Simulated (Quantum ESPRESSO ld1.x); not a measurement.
Species: Bk XIII. Configuration: [Hg] 5f3 6p2. Calculated with ld1.x of Quantum ESPRESSO 7.5: Dirac Kohn-Sham, PBEsol, spin-unpolarised, spherical densities, point nucleus; open shells are shared between the two j in proportion to 2j + 1.

Radial electron density D(r) = 4 pi r^2 rho(r):

```
   r/bohr * D(r) (the largest magnitude, 190, reaches the edge; | marks zero)
 0.001218 |          *
 0.001406 |             *
 0.001624 |               *
 0.001876 |                  *
 0.002166 |                    *
 0.002502 |                        *
 0.002866 |                           *
  0.00331 |                              *
 0.003823 |                                  *
 0.004415 |                                     *
 0.005099 |                                        *
 0.005889 |                                          *
 0.006801 |                                           *
 0.007854 |                                            *
 0.008998 |                                            *
  0.01039 |                                          *
    0.012 |                                         *
  0.01386 |                                       *
  0.01601 |                                      *
  0.01849 |                                      *
  0.02135 |                                        *
  0.02466 |                                            *
  0.02825 |                                                *
  0.03262 |                                                    *
  0.03768 |                                                      *
  0.04351 |                                                     *
  0.05025 |                                                  *
  0.05803 |                                              *
  0.06702 |                                            *
   0.0774 |                                             *
  0.08868 |                                                 *
   0.1024 |                                                     *
   0.1183 |                                                    *
   0.1366 |                                               *
   0.1578 |                                       *
   0.1822 |                                  *
   0.2104 |                                  *
    0.243 |                                      *
   0.2784 |                                       *
   0.3215 |                                  *
   0.3713 |                         *
   0.4288 |                  *
   0.4952 |              *
   0.5719 |            *
   0.6605 |           *
   0.7628 |         *
    0.874 |       *
    1.009 |    *
    1.166 |   *
    1.346 | *
    1.555 |*
    1.796 *
    2.074 *
    2.395 *
    2.744 *
    3.169 *
    3.659 *
```

D(r) has 4 maxima, at r = 0.00792, 0.0389, 0.109, 0.267 bohr, and minima at 0.0167, 0.0687, 0.193 bohr, inside which lie 2.09, 10.85, 30.25 electrons.

Timing: the calculation behind this took 1.7 s of wall time on one thread (processor not recorded).
